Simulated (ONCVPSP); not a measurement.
## Building the ONCV potential for La (PBE, scalar-relativistic).

ONCVPSP 4.0.1 was run on this input:

```
# ATOM AND REFERENCE CONFIGURATION
# atsym  z   nc   nv     iexc    psfile
  La 57.00    8    5        4      upf
#
#   n    l    f
    1    0    2.00
    2    0    2.00
    2    1    6.00
    3    0    2.00
    3    1    6.00
    3    2   10.00
    4    0    2.00
    4    1    6.00
    4    2   10.00
    5    0    2.00
    5    1    6.00
    5    2    1.00
    6    0    1.00
#
# PSEUDOPOTENTIAL AND OPTIMIZATION
# lmax
    3
#
#   l,   rc,      ep,       ncon, nbas, qcut
    0    2.85    0.00    4    7    4.60
    1    2.00    0.00    5    8    3.50
    2    1.40    0.00    5   10    8.80
    3    2.85    0.19    4    8    3.70
#
# LOCAL POTENTIAL
# lloc, lpopt,  rc(5),   dvloc0
    4    5    1.35    6.00
#
# VANDERBILT-KLEINMAN-BYLANDER PROJECTORs
# l, nproj, debl
    0    3    1.50
    1    1    3.10
    2    2    1.90
    3    2    0.30
#
# MODEL CORE CHARGE
# icmod, fcfact, rcfact
    3    5.75    1.55
#
# LOG DERIVATIVE ANALYSIS
# epsh1, epsh2, depsh
   -6.00    5.00    0.04
#
# OUTPUT GRID
# rlmax, drl
    6.00    0.01
#
# TEST CONFIGURATIONS
# ncnf
    4
# nvcnf
#   n    l    f
    5
    4    2   10.00
    5    0    2.00
    5    1    6.00
    5    2    1.00
    6    0    2.00
#
    5
    4    2   10.00
    5    0    2.00
    5    1    6.00
    5    2    1.00
    6    0    0.00
#
    5
    4    2   10.00
    5    0    2.00
    5    1    6.00
    5    2    0.00
    6    0    0.00
#
    5
    4    2   10.00
    5    0    2.00
    5    1    6.00
    5    2    1.00
    6    0    1.50
#
```

Command:

```bash
oncvpsp.x < La.dat > La.out
```

The program printed (shortened: citation, most of the input echo, consistency checks and plot data are left out):

```
[... start of the log left out ...]

 for l=   2

    Fraction of norm inside rc  0.064054
    Optimizing pswf for qcut=   8.81 a_B^-1,  ecut=  38.82 Ha
    Residual kinetic energy error=  2.23D-03 Ha

    Energy error per electron        Cutoff
         Ha          eV             Ha
         0.01000     0.27211       33.37
         0.00100     0.02721       42.86
         0.00010     0.00272      134.97
         0.00001     0.00027      224.58

WARNING wellstate: localized bound state found for n= 4 l= 3
WARNING this state with energy -0.37359829
WARNING will be used for the first projector

WARNING wellstate: negative energy specified for n= 5 l=  3
WARNING scattering state with energy  0.25000000
WARNING will be used for the first projector

   Wellstate for l =  3  n =  5
     eigenvalue =   0.2500
     asymptotic potential =   0.7500
     half-point radius =  4.9567

Calculating optimized projector #   1

 for l=   3

    Fraction of norm inside rc  0.973547
    Optimizing pswf for qcut=   3.69 a_B^-1,  ecut=   6.82 Ha
    Residual kinetic energy error=  1.77D-01 Ha
 ERROR pspot:  first pseudo wave function has node,          program will stop
 ERROR pspot: try changing psp parameters for this l
```

The run stopped because the optimised pseudo-wave of the first projector has a node, so the radial equation cannot be inverted for a potential.

The run took about 3.1 s on one core of a shared server CPU.
